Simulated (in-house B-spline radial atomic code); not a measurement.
Orbital energies and mean radii along the 59-electron series, configuration [Kr] 4d10 4f13. The effective charge is n√(-2ε), a non-relativistic measure. Computed with a radial B-spline atomic code at the basis-set limit: non-relativistic Hartree-Fock, average of the configuration, point nuclei.

For ions that NIST doesn't list, the configuration is carried over from the isoelectronic series.

This level leaves out relativity, spin-orbit splitting included, which matters for heavy ions.

| ion | Z | energy of 3p (Eh) | mean radius of 3p (bohr) | energy of 4f (Eh) | mean radius of 4f (bohr) | energy of 4d (Eh) | mean radius of 4d (bohr) | effective charge of 3p |
| --- | --- | --- | --- | --- | --- | --- | --- | --- |
| Lr44+ | 103 | -269.32 | 0.14214 | -84.362 | 0.27225 | -99.612 | 0.29555 | 69.626 |
| Rf45+ | 104 | -277.03 | 0.14056 | -87.79 | 0.26796 | -103.28 | 0.29138 | 70.616 |
| Db46+ | 105 | ? | ? | ? | ? | ? | ? | ? |
| Sg47+ | 106 | -292.8 | 0.13752 | -94.836 | 0.25981 | -110.81 | 0.28341 | 72.597 |
| Bh48+ | 107 | -300.85 | 0.13605 | -98.454 | 0.25592 | -114.67 | 0.27958 | 73.588 |
| Hs49+ | 108 | -309.01 | 0.13461 | -102.14 | 0.25215 | -118.6 | 0.27586 | 74.58 |
| Mt50+ | 109 | -317.29 | 0.1332 | -105.88 | 0.2485 | -122.58 | 0.27224 | 75.572 |
| Ds51+ | 110 | -325.67 | 0.13181 | -109.69 | 0.24496 | -126.63 | 0.26871 | 76.565 |
| Rg52+ | 111 | ? | ? | ? | ? | ? | ? | ? |
| Cn53+ | 112 | -342.79 | 0.12913 | -117.5 | 0.23819 | -134.92 | 0.26192 | 78.55 |
| Fl55+ | 114 | -360.35 | 0.12655 | -125.56 | 0.23179 | -143.46 | 0.25547 | 80.537 |
| Mc56+ | 115 | -369.3 | 0.1253 | -129.68 | 0.22873 | -147.83 | 0.25236 | 81.531 |
| Lv57+ | 116 | ? | ? | ? | ? | ? | ? | ? |
| Ts58+ | 117 | -387.53 | 0.12287 | -138.12 | 0.22284 | -156.75 | 0.24638 | 83.52 |
| Og59+ | 118 | -396.81 | 0.12169 | -142.43 | 0.22002 | -161.3 | 0.24349 | 84.514 |

Q: Fill in the row of Db46+.

A: energy of 3p (Eh): -284.86; mean radius of 3p (bohr): 0.13903; energy of 4f (Eh): -91.281; mean radius of 4f (bohr): 0.26382; energy of 4d (Eh): -107.02; mean radius of 4d (bohr): 0.28734; effective charge of 3p: 71.606.

Q: Fill in the row of Rg52+.

A: energy of 3p (Eh): -334.17; mean radius of 3p (bohr): 0.13046; energy of 4f (Eh): -113.56; mean radius of 4f (bohr): 0.24153; energy of 4d (Eh): -130.75; mean radius of 4d (bohr): 0.26527; effective charge of 3p: 77.557.

Q: Fill in the row of Lv57+.

A: energy of 3p (Eh): -378.36; mean radius of 3p (bohr): 0.12407; energy of 4f (Eh): -133.87; mean radius of 4f (bohr): 0.22574; energy of 4d (Eh): -152.26; mean radius of 4d (bohr): 0.24933; effective charge of 3p: 82.525.

Q: How does the screening of 3p change?

A: Z less the effective charge goes from 33.37 at Z = 103 to 33.49 at Z = 118.

Cost: 15 timed runs behind this needed 0.05 to 0.09 s of wall time each (median 0.08 s), on one thread (processor not recorded).
